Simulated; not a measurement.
All-electron atom: No2+ in [Rn] 5f14.

Method: Dirac Kohn-Sham, LDA (Slater exchange, Perdew-Wang correlation), spin-unpolarised, spherical densities, point nucleus; computed with a radial shooting solver on a logarithmic mesh with Libxc functionals.

Energy parts (eV):
| part | energy |
|---|---|
| total | -1001198.98 |
| kinetic | 1319469.27 |
| electron-nucleus | -2671620.48 |
| Hartree | 366347.90 |
| exchange-correlation | -15395.67 |

Orbitals (lengths in bohr, moments of r in powers of bohr; <r^-3> diverges for s and p1/2):
| orbital | occ. | eigenvalue (eV) | <r^4> | <r^-3> | <r^2> |
|---|---|---|---|---|---|
| 1s1/2 | 2 | -149906.2 | 1.098e-07 | - | 0.0001918 |
| 2s1/2 | 2 | -29172.07 | 0.00001407 | - | 0.002777 |
| 2p1/2 | 2 | -28205.04 | 7.778e-06 | - | 0.001865 |
| 2p3/2 | 4 | -21712.01 | 0.00001800 | 51730 | 0.003021 |
| 3s1/2 | 2 | -7602.422 | 0.0005012 | - | 0.01811 |
| 3p1/2 | 2 | -7166.269 | 0.0004171 | - | 0.01609 |
| 3p3/2 | 4 | -5629.936 | 0.0007657 | 13430 | 0.02211 |
| 3d3/2 | 4 | -4974.765 | 0.0004711 | 2417 | 0.01636 |
| 3d5/2 | 6 | -4684.885 | 0.0005554 | 1738 | 0.01793 |
| 4s1/2 | 2 | -2054.746 | 0.009702 | - | 0.08234 |
| 4p1/2 | 2 | -1853.304 | 0.009635 | - | 0.08111 |
| 4p3/2 | 4 | -1432.273 | 0.01646 | 3750 | 0.1066 |
| 4d3/2 | 4 | -1123.480 | 0.01626 | 648.1 | 0.1032 |
| 4d5/2 | 6 | -1049.830 | 0.01868 | 451.3 | 0.1108 |
| 4f5/2 | 6 | -642.4677 | 0.01692 | 118.2 | 0.09908 |
| 4f7/2 | 8 | -621.7611 | 0.01806 | 109.0 | 0.1026 |
| 5s1/2 | 2 | -486.4627 | 0.1544 | - | 0.3325 |
| 5p1/2 | 2 | -402.5480 | 0.1772 | - | 0.3533 |
| 5p3/2 | 4 | -290.9631 | 0.3091 | 985.6 | 0.4658 |
| 5d3/2 | 4 | -170.7003 | 0.4682 | 146.9 | 0.5582 |
| 5d5/2 | 6 | -154.3956 | 0.5508 | 99.91 | 0.6044 |
| 6s1/2 | 2 | -79.1850 | 3.848 | - | 1.629 |
| 6p1/2 | 2 | -54.2281 | 6.265 | - | 2.038 |
| 6p3/2 | 4 | -37.4973 | 13.93 | 134.0 | 3.018 |
| 5f5/2 | 6 | -22.2868 | 3.827 | 14.20 | 1.311 |
| 5f7/2 | 8 | -19.9388 | 4.722 | 12.52 | 1.431 |
| 7s1/2 | 0 | -16.3017 | 165.4 | - | 10.67 |
| 6d3/2 | 0 | -13.7056 | 90.99 | 8.102 | 7.282 |
| 6d5/2 | 0 | -12.8457 | 112.4 | 5.156 | 8.120 |

The highest occupied level is 5f7/2 at -19.939 eV. Summed over all electrons, <r^2> = 51.41 bohr^2, which gives a Langevin (diamagnetic) susceptibility term of -40.7 x 10^-6 cm^3/mol.

Time and hardware: the calculation behind this took 0.26 s of wall time on one thread (processor not recorded).
